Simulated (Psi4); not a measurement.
OY (SMILES [O]=[Y]), doublet, at a GFN2-xTB geometry (such geometries of metal compounds can be far from the true shape) (all electrons, no relativity).

The Psi4 input:
```
memory 2 GB

molecule mol {
0 2
  Y    -0.000000   -0.000000   -0.320924
  O     0.000000    0.000000    1.564505
}

set basis 3-21g
set reference uks
set scf_type pk

energy('pbe')
print_variables()
```

**Question.** What does this run give for the dipole moment, total energy, nuclear repulsion energy, <S^2>?

**Answer.** 
```yaml
dipole_moment: 3.00 D
total_energy: -3392.227897 Ha
nuclear_repulsion_energy: 87.5680 Eh
"<S^2>": 0.752
```

These values belong to the state on which the SCF converged, which isn't shown to be the lowest.
